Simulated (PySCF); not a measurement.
Species: `C=C(CC)[C@H]1[C@@H]2C[C@@H]21`. The columns A, B, C and D hold Mulliken, IAO, Hirshfeld and ESP-fitted charges (e) of one PBE0/pcSseg-1 density (PySCF), in a shuffled order. Coordinates in Å (GFN2-xTB); the density's dipole moment is (-0.01, 0.31, 0.54) D.

```
atom       x       y       z       A       B       C       D
  C1  -0.854  -1.935   0.581  -0.114  -0.044  -0.336  -0.496
  C2  -0.637  -0.667   0.269  +0.016  -0.373  +0.020  -0.032
  C3  -1.675   0.404   0.469  -0.067  -0.137  -0.251  +0.156
  C4  -2.103   1.035  -0.856  -0.117  -0.281  -0.416  -0.241
  C5   0.653  -0.214  -0.329  -0.030  -0.107  -0.125  -0.050
  C6   1.526   0.746   0.426  -0.058  -0.140  -0.165  -0.142
  C7   2.785   0.446  -0.322  -0.082  -0.127  -0.272  -0.404
  C8   1.961  -0.663   0.251  -0.056  -0.133  -0.157  -0.153
  H9  -1.788  -2.264   1.004  +0.041  +0.097  +0.142  +0.190
 H10  -0.106  -2.694   0.423  +0.041  +0.103  +0.145  +0.188
 H11  -1.264   1.185   1.115  +0.038  +0.128  +0.137  -0.005
 H12  -2.546  -0.025   0.967  +0.040  +0.108  +0.134  +0.009
 H13  -1.266   1.540  -1.330  +0.039  +0.122  +0.140  +0.056
 H14  -2.893   1.764  -0.688  +0.042  +0.116  +0.141  +0.058
 H15  -2.477   0.270  -1.534  +0.037  +0.113  +0.141  +0.072
 H16   0.607  -0.093  -1.413  +0.035  +0.131  +0.129  +0.122
 H17   1.335   1.367   1.274  +0.057  +0.093  +0.159  +0.169
 H18   3.726   0.677   0.162  +0.047  +0.118  +0.144  +0.190
 H19   2.804   0.586  -1.398  +0.035  +0.117  +0.129  +0.142
 H20   2.207  -1.454   0.924  +0.057  +0.093  +0.161  +0.170
```

Q: Which column most likely holds the ESP-fitted charges?

A: D. Σ q r misses the density's dipole by 0.02 D (D), 0.23 D (C), 0.35 D (A), 1.17 D (B). Charges fitted to the outside potential are the only set here that is tied to the molecule's multipoles.

Q: And the Hirshfeld charges?

A: A. The mean sizes are 0.052 e (A), 0.134 e (B), 0.152 e (D), 0.172 e (C), and Hirshfeld charges are commonly the smallest of these schemes.

As computed, A = Hirshfeld, B = Mulliken, C = IAO, D = ESP-fitted. Hydrogens on carbon: Hirshfeld +0.04 to +0.06, Mulliken +0.09 to +0.13, IAO +0.13 to +0.16, ESP-fitted 0.00 to +0.19 e.

The IAO scheme counts the electrons in orthogonalised intrinsic atomic orbitals, a minimal basis polarised so that it spans the occupied orbitals exactly. The Hirshfeld scheme divides the density at each point in proportion to the densities of the neutral, spherically averaged free atoms.

The structure is a single GFN2-xTB conformer in the gas phase; no vibrational or solvent corrections.

Conformer computed: `[CH2:1]=[C:2]([CH2:3][CH3:4])[C@H:5]1[C@@H:6]2[CH2:7][C@H:8]12`: C1–C2–C3–C4 -117°, C1–C2–C5–C6 -116°.

Cost: the PBE0/pcSseg-1 NMR shielding run behind this (20 atoms in its input) took 27 s of wall time on one thread of Arm Neoverse V2, with a peak memory of 0.93 GiB. The host was shared with other jobs.
